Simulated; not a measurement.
The numbers below are computed, except where a source is named.
Dispersion coefficients C6 (hartree bohr^6) between ground-configuration atoms and ions, from the Casimir-Polder integral (3/pi) of alpha_A(iw) alpha_B(iw). Level of theory: scalar-relativistic Kohn-Sham, LDA (Slater exchange, Perdew-Wang correlation), spin-polarised, spherical densities, finite nucleus; open shells are filled with parallel spins first (spin-orbit coupling, left out, can overturn this in heavy ions); Fermi nuclear charge, rms radius of each element as measured or else 0.836 A^(1/3) + 0.57 fm (a radial shooting solver on a logarithmic mesh with Libxc functionals). Response by self-consistent Sternheimer equations with the Hartree and adiabatic LDA kernel, the relativistic mass of each level held fixed and spin-orbit coupling left out. For heavy and open-shell atoms this level of theory can miss by tens of per cent.

C6,Mg,Cf,Rb3+,V,N,Hg
Mg,618.3,,,,,
Cf,1020,1700,,,,
Rb3+,76.80,139.3,20.18,,,
V,730.1,1211,96.60,865.5,,
N,110.4,191.7,22.81,135.4,28.01,
Hg,405.9,696.2,75.45,493.0,94.96,328.1

Static polarisabilities (bohr^3): Mg ([Ne] 3s2) 71.01, Cf ([Rn] 5f10 7s2) 118.4, Rb3+ ([Ar] 3d10 4s2 4p4) 4.943, V ([Ar] 3d3 4s2) 82.71, N ([He] 2s2 2p3) 8.191, Hg ([Hg]) 33.77. The combination rule 2 Ca Cb / ((alpha_b/alpha_a) Ca + (alpha_a/alpha_b) Cb) gives 682.2 for Hg-Cf, against 696.2 from the integral.

Timing: 6 timed runs behind this took 0.23 to 2.3 s of wall time each (median 0.74 s), on one thread (processor not recorded).
